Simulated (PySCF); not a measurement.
Species: In(TeMe2)Cl3, C2H6Cl3InTe.
Geometry (PBE0-D3(BJ)/def2-SVP, Å), atoms numbered from 1 in this order:
```xyz
13
C2H6Cl3InTe angstrom
In     0.7110    0.8716   -1.8572
Te     0.6196    0.7195    1.0276
C      0.9341   -1.4017    1.0869
C     -1.5209    0.6040    0.9003
H      0.4253   -1.8350    0.2153
H      0.5357   -1.7917    2.0314
H      2.0163   -1.5754    1.0275
H     -1.7637   -0.1808    0.1714
H     -1.9322    0.3871    1.8933
H     -1.8668    1.5782    0.5306
Cl     2.9398    0.8503   -2.5843
Cl    -0.5403    2.8408   -2.1793
Cl    -0.5273   -1.1191   -2.2414
```

Computed at PBE0/pcSseg-1 (def2-TZVP on In, def2-TZVP on Te) (PySCF, non-relativistic but for the core potentials past Kr), with Q(35Cl) = −0.0817 b: Cl11, 35Cl (I = 3/2): χzz = -41.41 MHz, η = 0.061; Cl12, 35Cl (I = 3/2): χzz = -39.23 MHz, η = 0.076; Cl13, 35Cl (I = 3/2): χzz = -36.88 MHz, η = 0.100.

(1) Find the zero-field quadrupole resonance frequencies of 35Cl at Cl11.

(2) Where would the pure quadrupole (NQR) lines of 35Cl at Cl12 fall for the rigid, isolated species?

(3) Find the zero-field quadrupole resonance frequencies of 35Cl at Cl13.

(4) Apply the simplest Townes–Dailey estimate (no s hybridisation, no π bonding), ionic character = 1 − χzz/χ0, where χ0 is the coupling for one missing p electron along the bond: −109.74 MHz for 35Cl.

## Answers

(1) From ν = (|χ|/2)√(1 + η²/3): ν = 20.72 MHz (chlorine bonded to In). For 37Cl the ratio of quadrupole moments, 0.7881, gives 16.33 MHz.

(2) From ν = (|χ|/2)√(1 + η²/3): ν = 19.63 MHz (chlorine bonded to In). For 37Cl the ratio of quadrupole moments, 0.7881, gives 15.47 MHz.

(3) From ν = (|χ|/2)√(1 + η²/3): ν = 18.47 MHz (chlorine bonded to In). For 37Cl the ratio of quadrupole moments, 0.7881, gives 14.56 MHz.

(4) Cl11 on In1: 1 − (-41.41)/(-109.74) = 0.62; Cl12 on In1: 1 − (-39.23)/(-109.74) = 0.64; Cl13 on In1: 1 − (-36.88)/(-109.74) = 0.66. In this model a purely covalent bond gives χ0 and a free halide ion gives zero; s hybridisation or π bonding, where present, is counted here as ionic character.

In a crystal, neighbours and librations shift these lines. Atoms past krypton carry effective core potentials; spin–orbit coupling is left out. The basis is small and wasn't made for field gradients, so the couplings can be 20 % off.

Time and hardware: the PySCF run behind this (13 atoms in its input) took 75 s of wall time on one thread of Arm Neoverse V1, with a peak memory of 1.2 GiB. The host was shared, so the time is rough.
